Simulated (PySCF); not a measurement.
C₄H₉NO (SMILES CC(=O)N(C)C), singlet, geometry from GFN2-xTB. Base run: CAMB3LYP/STO-3G (PySCF).

PySCF was given this input:
```python
from pyscf import gto, scf, dft

mol = gto.M(
    atom='''
C    -1.67732196   -0.50074772   -0.65125544
N    -0.57422778   -0.00792134    0.14175086
C    -0.86869143    0.33280828    1.51208061
C     0.67424499   -0.00386145   -0.38905005
C     1.78455202    0.44966916    0.53412904
O     0.88585823   -0.33651426   -1.53961564
H    -2.44944444    0.26546260   -0.74932265
H    -1.29193779   -0.75297076   -1.63723256
H    -2.11223673   -1.39244003   -0.19336541
H    -0.34513720    1.23939610    1.81400081
H    -0.59346284   -0.47578459    2.19769932
H    -1.93881019    0.51078421    1.60496050
H     2.72960926    0.32720761    0.01256754
H     1.66052237    1.49927813    0.79283406
H     1.79692460   -0.14057928    1.44710246
''',
    basis='sto-3g',
    verbose=3,
)

mf = dft.RKS(mol)
mf.xc = 'camb3lyp'
mf.kernel()
mf.analyze()
```

The job was repeated with other settings on one machine. Differences are taken from exact integrals (base: -283.977050 Eh). The cheapest run took around 4 core-seconds (rough).

```
setting                                                                                                                 fitting functions  cost, times the cheapest (rough)  difference in total energy (µEh)
----------------------------------------------------------------------------------------------------------------------  -----------------  --------------------------------  --------------------------------
auxbasis = even-tempered beta=3.0                                                                                                     225                                 1                            -15240
auxbasis = autoaux                                                                                                                    459                                 1                             -7491
auxbasis = even-tempered beta=1.6                                                                                                     486                                 1                             -7039
auxbasis = def2-universal-jkfit                                                                                                       616                                 1                             -1757
auxbasis = cc-pvdz-jkfit                                                                                                              627                                 1                              -242
auxbasis = def2-universal-jfit                                                                                                        393                                 1                             -1741
auxbasis = cc-pvqz-jkfit                                                                                                             1095                                 1                              -181
base                                                                                                                                    -                                 2                         reference
only_dfj = on; auxbasis = def2-universal-jfit                                                                                         393                                 2                             -2986
exchange = seminumerical (SGX) (with mf = sgx.sgx_fit(mf, auxbasis='def2-universal-jfit'); with mf.with_df.dfj = True)                393                                20                             -2987
```

Errors of the fitted Coulomb and exchange terms can cancel in the total.

Times come from a shared machine, hold the start-up and are rough.
